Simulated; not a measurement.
`B[CH](C)[GeH3]` and `B[CH](Cl)[GeH3]` differ in one atom or group.

PBE0-D4/def2-TZVP geometries, multiplicity 1.

Scalar relativity is left out up to krypton.

| property | `B[CH](C)[GeH3]` |
| --- | --- |
| size of the dipole moment (ωB97M-V/def2-TZVPP) / D | 1.18 |
| HOMO–LUMO gap (PBE/def2-TZVPP) / eV | 5.03 |
| LUMO energy (ωB97M-V/def2-TZVPP) / eV | 0.93 |
| HOMO energy (ωB97M-V/def2-TZVPP) / eV | -10.21 |
| HOMO–LUMO gap (B3LYP/def2-TZVPP) / eV | 6.71 |
| size of the dipole moment (B3LYP/def2-TZVPP) / D | 1.19 |

Question: Give the same properties after the change, and the shifts. (Best estimate.)

Answer: the program gave:
```json
{"property": "size of the dipole moment (ωB97M-V/def2-TZVPP) / D", "`B[CH](Cl)[GeH3]`": "1.71", "shift": "0.53"}
{"property": "HOMO–LUMO gap (PBE/def2-TZVPP) / eV", "`B[CH](Cl)[GeH3]`": "4.07", "shift": "-0.96"}
{"property": "LUMO energy (ωB97M-V/def2-TZVPP) / eV", "`B[CH](Cl)[GeH3]`": "0.31", "shift": "-0.62"}
{"property": "HOMO energy (ωB97M-V/def2-TZVPP) / eV", "`B[CH](Cl)[GeH3]`": "-10.05", "shift": "0.16"}
{"property": "HOMO–LUMO gap (B3LYP/def2-TZVPP) / eV", "`B[CH](Cl)[GeH3]`": "5.82", "shift": "-0.89"}
{"property": "size of the dipole moment (B3LYP/def2-TZVPP) / D", "`B[CH](Cl)[GeH3]`": "1.68", "shift": "0.49"}
```

With PBE0 the HOMO rises by 0.19 eV and the LUMO falls by 0.67 eV, so the gap narrows by about 0.86 eV. PBE moves the HOMO by 0.28 eV and ωB97M-V by 0.16 eV. Dipoles are sizes alone; their direction can turn.

B3LYP here is the variant with VWN-RPA as its local correlation; programs differ in this.

Positive LUMOs are unbound, so they and the gaps depend on the basis.

Wall times of runs on species here (10 to 13 atoms): PBE0-D4/def2-TZVPP single point (2 runs), 2.7 to 3.6 s each; wB97M-V/def2-TZVPP single point (2 runs), 10 to 15 s each; PBE0-D4/def2-TZVP relaxation (2 runs), 43 to 51 s each. They ran on 4 threads of Arm Neoverse V1 or Arm Neoverse V2. The hosts were shared, and the program was a development build.
